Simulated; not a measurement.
Md III, 99 electrons, occupied as [Rn] 5f12 6d1 (not the ground configuration). Method: scalar-relativistic Kohn-Sham, BLYP, spin-polarised, spherical densities, point nucleus; open shells are filled with parallel spins first (spin-orbit coupling, left out, can overturn this in heavy ions); computed with a radial shooting solver on a logarithmic mesh with Libxc functionals.

Normalised radial functions P(r) = r R(r), r in bohr:

```
   r/bohr * 5f up, o 6d down (the largest magnitude, 1.06, reaches the edge; | marks zero, & curves that meet)
0.0009247                             &
 0.001253                             &
 0.001712                             &
 0.002339                             &
 0.003195                             &
  0.00433                             &
 0.005916                             &
 0.008082                             &
  0.01104                             &
  0.01496                             &
  0.02044                             *o
  0.02793                             *o
  0.03816                             |*o
  0.05171                             |* o
  0.07065                             |  &
  0.09651                             |  o  *
   0.1319                             o          *
   0.1787                          o  |             *
   0.2441                        o    |            *
   0.3335                            o|   *
   0.4556                  *          |    o
   0.6225     *                       |      o
   0.8436  *                          |o
    1.152       *             o       |
    1.574              o*             |
    2.151            o         *      |
    2.915               o          *  |
    3.983                    o       *|
    5.441                          o  *
    7.433                            o*
```

5f up: eigenvalue -25.473 eV, 1 radial node at r = 0.363 bohr, <r> = 1.04 bohr, 90 % of the charge inside 1.66 bohr. 6d down (empty): eigenvalue -14.198 eV, 3 radial nodes at r = 0.136, 0.356, 0.887 bohr, <r> = 2.55 bohr, 90 % of the charge inside 3.90 bohr.

Timing: the calculation behind this took 0.44 s (wall time) on one thread (processor not recorded).
